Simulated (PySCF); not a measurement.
Al2Cl4H2, neutral, multiplicity 1. Atoms are numbered in the order given.

```xyz
8

Al     0.0000     0.0000     1.2821
Al     0.0000     0.0000    -1.2821
H     -1.1563     0.0000     0.0000
Cl     0.0000     1.8493     2.2559
Cl     0.0000    -1.8493     2.2559
H      1.1563     0.0000     0.0000
Cl     0.0000     1.8493    -2.2559
Cl     0.0000    -1.8493    -2.2559
```
Charge 0, spin multiplicity 1.

The structure is a stationary point at B3LYP-D3(BJ)/def2-SVP. The isomer is the one that the SMILES or the coordinates give; other isomers of the formula were not compared.

The numbers are results of PBE/def2-TZVP (PySCF), not measurements.

Symmetry labels are those of the subgroup D2h that the program uses (full group D2h).

Computed valence orbital energies around the gap with their symmetry:
```tsv
orbital	symmetry	energy (eV)
HOMO−7	B2g	-8.68
HOMO−6	B1u	-8.55
HOMO−5	Ag	-8.47
HOMO−4	B1g	-8.37
HOMO−3	Au	-8.33
HOMO−2	B2u	-8.32
HOMO−1	B3g	-8.11
HOMO	B3u	-8.10
LUMO	B1u	-2.63
LUMO+1	B2g	-1.63
LUMO+2	B2u	-1.60
LUMO+3	Ag	-1.05
```
